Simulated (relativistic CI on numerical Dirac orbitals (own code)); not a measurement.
Calculated at this level of theory: Dirac-Coulomb-Breit CI, KLI orbitals optimised for each configuration, model QED (radiative potential, 1s self-energy scaled to tabulated hydrogen-like ionisation energies up to Z = 110 and extrapolated), unscaled Slater integrals (own radial code, finite nucleus).

Configuration list (outside the closed core [Ne]): 3s2.3p6.3d7, 3s2.3p5.3d8, 3s2.3p4.3d9, 3s.3p6.3d8, 3p6.3d9, 3s2.3p6.3d6.4s, 3s.3p5.3d9, 3s2.3p6.3d6.4p, 3s2.3p6.3d6.4d, 3s2.3p4.3d8.4s, 3s2.3p5.3d7.4s, 3s2.3p6.3d6.4f, 3s2.3p6.3d5.4s2, 3s2.3p4.3d8.4p, 3s2.3p5.3d7.4p, 3s2.3p4.3d8.4d, 3s2.3p6.3d5.4s.4p, 3s.3p5.3d8.4s, 3s2.3p6.3d5.4s.4d, 3s2.3p5.3d7.4d, 3s2.3p6.3d6.5s, 3s2.3p6.3d5.4p2, 3s2.3p5.3d6.4s2, 3s2.3p5.3d7.4f, 3s2.3p6.3d6.5p, 3s.3p6.3d7.4s, 3s2.3p6.3d6.5d, 3s2.3p6.3d6.5f, 3s.3p5.3d8.4d, 3s.3p6.3d7.4p, 3p6.3d8.4s, 3s2.3p5.3d7.5s, 3p6.3d8.4p, 3p6.3d7.4s2. Levels of other configurations are missing.

At this charge energies of transitions that change n are usually good to better than 1 %, and those within a shell (Δn = 0) to a few per cent.

Outline of the computed level scheme of Rg LXXXVII. Lowest level of each configuration: 3s2.3p6.3d7 4F_9/2 at 0.00 eV; 3s2.3p5.3d8 4G°_11/2 at 1059.61 eV.

Some strong electric-dipole decays among the lowest 45 levels: 3s2.3p5.3d8 2F°_7/2 → 3s2.3p6.3d7 4F_9/2 (1.3e+13 s⁻¹); 3s2.3p5.3d8 2G°_9/2 → 3s2.3p6.3d7 2H_11/2 (1.0e+13 s⁻¹); 3s2.3p5.3d8 4S°_3/2 → 3s2.3p6.3d7 4P_5/2 (1.0e+13 s⁻¹); 3s2.3p5.3d8 2G°_7/2 → 3s2.3p6.3d7 4F_9/2 (1.0e+13 s⁻¹); 3s2.3p5.3d8 2P°_3/2 → 3s2.3p6.3d7 2D_5/2 (9.7e+12 s⁻¹); 3s2.3p5.3d8 2P°_1/2 → 3s2.3p6.3d7 2P_3/2 (8.2e+12 s⁻¹); 3s2.3p5.3d8 2G°_7/2 → 3s2.3p6.3d7 2H_9/2 (7.0e+12 s⁻¹); 3s2.3p5.3d8 2D°_5/2 → 3s2.3p6.3d7 2D_5/2 (6.6e+12 s⁻¹).

LS names give the leading component of a level, which can be under half, so a name can repeat, a term be missing and a line seem to break the LS rules.

The calculation behind this needed 7.5 s of wall time on one thread (processor not recorded).
